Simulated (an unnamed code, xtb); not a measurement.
# Two isomers of C4H7NSSi

Structure a is `[SiH3]n1ccc(S)c1`, a singlet and structure b is `[SiH3]c1c[nH]cc1S`, a singlet. Both are isolated molecules in the gas phase, relaxed with B3LYP-D3(BJ)/def2-SVP; the shapes shown needn't be the lowest conformers.

a (Å):

```xyz
14

C    -0.0538    1.1218   -0.2406
C     0.6907   -0.0172   -0.0420
C    -0.1334   -1.1279   -0.4199
C    -1.3506   -0.6144   -0.8240
N    -1.3132    0.7653   -0.7106
S     0.2483   -2.8557   -0.2819
Si   -2.5823    1.8889   -1.2413
H    -3.8849    1.2019   -1.0461
H    -2.4151    2.2552   -2.6747
H    -2.4691    3.1061   -0.3968
H     0.2017    2.1664   -0.0716
H     1.7061   -0.0726    0.3442
H     1.1139   -2.9306   -1.3231
H    -2.2391   -1.1365   -1.1726
```

b (Å):

```xyz
14

C    -1.2653    0.2848   -0.5768
C    -0.8968    0.5308    0.7381
C     0.9795   -0.0776   -0.3397
C    -0.0548   -0.0964   -1.2579
N     0.4504    0.3044    0.8671
S     0.0827   -0.6045   -2.9532
Si   -2.9706    0.4072   -1.3135
H    -3.4666   -0.9123   -1.7995
H    -3.0054    1.3643   -2.4588
H    -3.8994    0.9051   -0.2544
H    -1.4974    0.8457    1.5892
H     0.9768    0.4009    1.7261
H     2.0349   -0.3064   -0.4644
H     0.0220    0.6279   -3.5166
```

Quicker runs give these differences E(b) − E(a): GFN2-xTB +20.6 kcal/mol; HF/STO-3G +15.2 kcal/mol (at GFN2-xTB geometries); r2SCAN-D4/def2-SVP +4.8 kcal/mol (at GFN2-xTB geometries).

Task: Estimate E(b) − E(a) at the level CCSD(T)/def2-SVP + ΔMP2/def2-TZVPP.

Result: Calculated at CCSD(T)/def2-SVP + ΔMP2/def2-TZVPP: E(b) − E(a) = +8.0 kcal/mol, so structure a lies lower.

Level by level:

```
                             level               geometry  E(b) − E(a) (kcal/mol)  departure from the last row (kcal/mol)  job, with rough time for the two
                          GFN2-xTB               GFN2-xTB                     +20.6                                   +12.6                      optimisation
                         HF/STO-3G               GFN2-xTB                     +15.2                                    +7.2              single point, 0.46 s
                r2SCAN-D4/def2-SVP               GFN2-xTB                      +4.8                                    −3.2               single point, 3.6 s
             B3LYP-D3(BJ)/def2-SVP  B3LYP-D3(BJ)/def2-SVP                      +5.0                                    −3.0             optimisation, 2.9 min
                       HF/def2-SVP  B3LYP-D3(BJ)/def2-SVP                      +7.6                                    −0.4           part of the CCSD(T) run
                      MP2/def2-SVP  B3LYP-D3(BJ)/def2-SVP                      +5.8                                    −2.2           part of the CCSD(T) run
                  CCSD(T)/def2-SVP  B3LYP-D3(BJ)/def2-SVP                      +6.0                                    −2.0                      single point
CCSD(T)/def2-SVP + ΔMP2/def2-TZVPP  B3LYP-D3(BJ)/def2-SVP                      +8.0                                                        single point, 44 s
```

As drawn, b has 1 C–Si, 1 N–H in place of 1 N–Si, 1 C–H.

The levels shown agree on the order. The largest departure from CCSD(T)/def2-SVP + ΔMP2/def2-TZVPP is that of GFN2-xTB, 12.6 kcal/mol. The last row adds to CCSD(T) the change of the MP2 difference between the two basis sets, here +2.0 kcal/mol.

With thermal terms from frequencies at re-optimised GFN2-xTB minima (ideal gas, soft modes damped towards free rotors, one conformer each, 298.15 K, 1 atm): on the last row, ΔE + ΔZPE = +8.0, ΔH = +8.0, ΔG = +8.1 kcal/mol.

The correlated steps freeze 15 core orbitals. Programs: unnamed code, xtb 6.7.1; the last row on 2 threads of Intel(R) Xeon(R) 6975P-C (Granite Rapids) on a shared host.

Wall-clock times with 14 atoms in the input: unnamed code (10 runs), 0.22 s to 2.2 min each. They ran on 2 threads of Intel Xeon 6975P-C (Granite Rapids). The times give a sense of scale. The machines were shared, and the unnamed code was a development build.
